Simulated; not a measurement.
Results of a calculation; reference values are marked as such.
Polarisability of neutral titanium, [Ar] 3d2 4s2, at imaginary frequency. Code: a radial shooting solver on a logarithmic mesh with Libxc functionals. Model: scalar-relativistic Kohn-Sham, exchange-only LDA, spin-polarised, spherical densities, finite nucleus; open shells are filled with parallel spins first; Fermi nuclear charge, rms radius 3.5921 fm. Response by self-consistent Sternheimer equations with the Hartree and adiabatic exchange-only LDA kernel, the relativistic mass of each level held fixed and spin-orbit coupling left out.

| w (hartree) | alpha1(iw) (bohr^3) |
|---|---|
| 0.00266 | 108.7 |
| 0.0143 | 107.3 |
| 0.0360 | 100.4 |
| 0.0697 | 84.54 |
| 0.118 | 62.12 |
| 0.186 | 40.28 |
| 0.280 | 24.23 |
| 0.413 | 14.20 |
| 0.605 | 8.323 |
| 0.892 | 4.888 |
| 1.35 | 2.801 |
| 2.12 | 1.472 |
| 3.59 | 0.6493 |
| 6.94 | 0.2158 |
| 17.5 | 0.04455 |

Static values: alpha1 = 108.8 bohr^3 (16.12 angstrom^3; uncoupled 208.6). C6 = 1255, triple-dipole C9 = 97750 atomic units. One-pole (London) frequency 4 C6 / (3 alpha1^2) = 0.141 hartree, against 0.121 for minus the highest occupied eigenvalue. Recommended static value: 87 bohr^3 (Schwerdtfeger and Nagle, 2023 table).

Cost: the run behind this needed 0.59 s of wall time on one thread (processor not recorded).
